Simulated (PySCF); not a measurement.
## Orbital picture of AtC

r²SCAN at R = 2.152 Å; At def2-SVPD with ECP60, C def2-SVPD; scalar-relativistic core potentials (PySCF 2.14). State: ²Π (doublet), unpaired electrons π ↑. Only the outer orbitals are listed, counted within each symmetry, core potentials removing the inner ones.

| spin | orbital | occ. | ε (eV) | on At (%) | main shells (%) |
| --- | --- | --- | --- | --- | --- |
| α | 5σ | 1 | -21.09 | 86 | 85 At s, 10 C s |
| α | 6σ | 1 | -14.80 | 25 | 74 C s, 13 At p, 11 At s |
| α | 3π | 1 | -8.08 | 64 | 64 At p, 35 C p |
| α | 7σ | 1 | -7.94 | 42 | 41 At p, 39 C p, 18 C s |
| α | 3π | 1 | -7.94 | 80 | 80 At p, 18 C p |
| α | 4π | 1 | -5.46 | 38 | 62 C p, 35 At p |
| α | 4π | 0 | -4.54 | 23 | 77 C p, 19 At p |
| α | 8σ | 0 | -1.74 | 60 | 47 At p, 40 C p, 10 At d |
| α | 9σ | 0 | 0.54 | 100 | 93 At s |
| β | 5σ | 1 | -21.00 | 90 | 90 At s |
| β | 6σ | 1 | -13.59 | 30 | 68 C s, 21 At p, 8 At s |
| β | 3π | 1 | -7.90 | 85 | 85 At p, 14 C p |
| β | 3π | 1 | -7.45 | 92 | 92 At p |
| β | 7σ | 1 | -7.44 | 40 | 39 At p, 34 C p, 26 C s |
| β | 4π | 0 | -4.07 | 20 | 80 C p, 14 At p |
| β | 4π | 0 | -2.48 | 19 | 81 C p, 11 At d |
| β | 8σ | 0 | -1.30 | 58 | 43 At p, 40 C p, 13 At d |

Q: Which are the highest filled and the lowest empty level, where do they sit, and how wide is the gap?

A: Highest filled α 4π at -5.46 eV (in %: 62 C p, 35 At p); lowest empty α 4π at -4.54 eV (in %: 77 C p, 19 At p); the gap at r²SCAN is 0.92 eV. Both belong to one degenerate shell, split only by its one-sided filling, so this is no excitation gap.

| Property | Result |
| --- | --- |
| bond order (Mayer) | 1.64 |
| ⟨S²⟩ | 0.761 |
| charge on At (Mulliken, basis-dependent) | 0.27 |
| charge on At (Löwdin, basis-dependent) | 0.46 |
| dipole moment (positive dipole means At(−)C(+)) | -1.96 D |

Spin–orbit coupling is left out, which matters for elements this heavy, above all for dissociation energies. The state is the lowest determinant that a PBE0 search found; another state may lie lower at other levels.
